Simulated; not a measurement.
Reactions of `FCc1ccccc1`.

Program: an electronic-structure code. Geometries: PBE0-D4/def2-TZVP. ΔE: electronic, gas phase. CBS: MP2 limit from def2 TZ/QZ plus the TZ coupled-cluster correction, frozen cores. This one scheme is used for every species, atoms too. DFT in def2-TZVPP. Open shells (•) are unrestricted, without spin–orbit coupling. Spin–orbit coupling would lower the free atoms: a little for C, F. def2 core potentials past Kr. Bonds to Ge, I are less sure, by a few kJ/mol each and by 10 to 20 or more in all where they break to atoms, as the def2 sets lack core-valence functions. Scalar relativity is left out up to krypton. Each species was taken in one conformer, which may not be the lowest.

```json
{"reaction": "`FCc1ccccc1` + `C[SiH2][NH][GeH3]` → `C[SiH2][N]([GeH3])c1ccccc1` + `CF`", "MP2/CBS(def2) (eV)": "0.12", "PBE0-D4 (eV)": "0.16", "CCSD(T)/CBS(def2) (eV)": "0.19"}
{"reaction": "`FCc1ccccc1` → `Cc1ccc(F)cc1`", "MP2/CBS(def2) (eV)": "-0.15", "PBE0-D4 (eV)": "-0.21", "CCSD(T)/CBS(def2) (eV)": "-0.14"}
{"reaction": "`FCc1ccccc1` + H₂ → `Cc1ccccc1` + H–F", "MP2/CBS(def2) (eV)": "-1.23", "PBE0-D4 (eV)": "-1.10", "CCSD(T)/CBS(def2) (eV)": "-1.16"}
{"reaction": "`FCc1ccccc1` → `[CH]F` + `c1ccccc1`", "MP2/CBS(def2) (eV)": "4.17", "PBE0-D4 (eV)": "4.14", "CCSD(T)/CBS(def2) (eV)": "3.87"}
{"reaction": "`FCc1ccccc1` + `CCS` → `CCSCc1ccccc1` + H–F", "MP2/CBS(def2) (eV)": "-0.76", "PBE0-D4 (eV)": "-0.48", "CCSD(T)/CBS(def2) (eV)": "-0.56"}
{"reaction": "`FCc1ccccc1` → 7 C• + F• + 7 H•", "MP2/CBS(def2) (eV)": "74.31", "PBE0-D4 (eV)": "73.63", "CCSD(T)/CBS(def2) (eV)": "72.24"}
{"reaction": "`FCc1ccccc1` + `CCN` → `NCCCF` + `c1ccccc1`", "MP2/CBS(def2) (eV)": "0.04", "PBE0-D4 (eV)": "0.06", "CCSD(T)/CBS(def2) (eV)": "0.02"}
{"reaction": "`FCc1ccccc1` + `CSS` → `CSSCF` + `c1ccccc1`", "MP2/CBS(def2) (eV)": "-0.02", "PBE0-D4 (eV)": "-0.01", "CCSD(T)/CBS(def2) (eV)": "0.00"}
{"reaction": "`FCc1ccccc1` → `[CH2]` (triplet) + `Fc1ccccc1`", "MP2/CBS(def2) (eV)": "4.60", "PBE0-D4 (eV)": "4.37", "CCSD(T)/CBS(def2) (eV)": "4.45"}
{"reaction": "`FCc1ccccc1` + HI → `Ic1ccccc1` + `CF`", "MP2/CBS(def2) (eV)": "0.02", "PBE0-D4 (eV)": "0.23", "CCSD(T)/CBS(def2) (eV)": "0.14"}
```

Largest T1 diagnostic: 0.018, for `[CH]F`.

Wall times of runs on species here (2 to 23 atoms): PBE0-D4/def2-TZVPP single point (20 runs), 0.05 to 12 s each on 2 to 6 threads, plus one NVIDIA H100 GPU for 5 of the runs; PBE0-D4/def2-TZVP relaxation (20 runs), 0.15 to 52 s each on 2 to 6 threads, plus one NVIDIA H100 GPU for 5 of the runs; CCSD(T)/def2-TZVPP single point (20 runs), 0.1 s to 5.1 min each on 2 to 6 threads, plus one NVIDIA H100 GPU for 6 of the runs; PBE0-D4/def2-TZVP vibrational analysis (16 runs), 0.15 s to 10 min each on 2 to 4 threads, plus one NVIDIA H100 GPU for 3 of the runs. They ran on various AMD EPYC, Arm Neoverse and Intel Xeon processors (where recorded). Some hosts and some GPUs were shared with other jobs. The program was a development build.
